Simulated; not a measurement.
C₂H₄FNSi, SMILES F[C@@H]1N=C[SiH2]1.

The structure is a stationary point at TPSSh-D3(BJ)/def2-SVP. The structure was generated by enumeration; whether it is a known compound was not checked.

Two levels are set side by side: PBE/def2-SVPD and CAM-B3LYP/def2-SVPD. Energy differences of separate SCF runs at the same geometry; the states with an electron removed or added have multiplicity 2 and 2. Differences are taken from unrounded values.

| quantity | CAM-B3LYP | PBE | PBE minus CAM-B3LYP |
|---|---|---|---|
| vertical ionisation energy (eV) | 9.60 | 9.25 | -0.36 |
| vertical singlet–triplet gap (eV) | 3.37 | 3.25 | -0.12 |
